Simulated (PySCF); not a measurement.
# Finite-field polarisability of S(2+) (sulfur, charge +2)

[Ne] 3s2 3p2, high-spin 3P determinant. All numbers are calculated (PySCF 2.14, the spin-free X2C one-electron Hamiltonian (Gaussian nucleus), in aug-cc-pVQZ-DK (7s6p4d3f2g, 84 functions)). Frozen: [Ne]. Energy changes in a uniform field (μhartree):

| axis | F (au) | HF | MP2 | CCSD | CCSD(T) |
| --- | --- | --- | --- | --- | --- |
| x | 0.0051 | -99.733 | -95.971 | -95.675 | -95.620 |
| x | 0.0102 | -398.948 | -383.914 | -382.722 | -382.500 |
| y | 0.0052 | -98.949 | -96.207 | -95.327 | -95.240 |
| y | 0.0104 | -395.848 | -384.886 | -381.357 | -381.010 |

By symmetry the remaining axis equals y.

Task: Derive α along x at CCSD(T) from the two fields.

Result: With ΔE = −αF²/2 − γF⁴/24, α = −(16 ΔE(F) − ΔE(2F))/(6F²) = 7.352 bohr³.

Task: And the mean polarisability at each level?

Result: The components xx, yy, zz at CCSD(T) are 7.352, 7.044, 7.044, the third axis being equal by symmetry to one of the two computed. Means: HF 7.435, MP2 7.203, CCSD 7.153, CCSD(T) 7.147 bohr³.
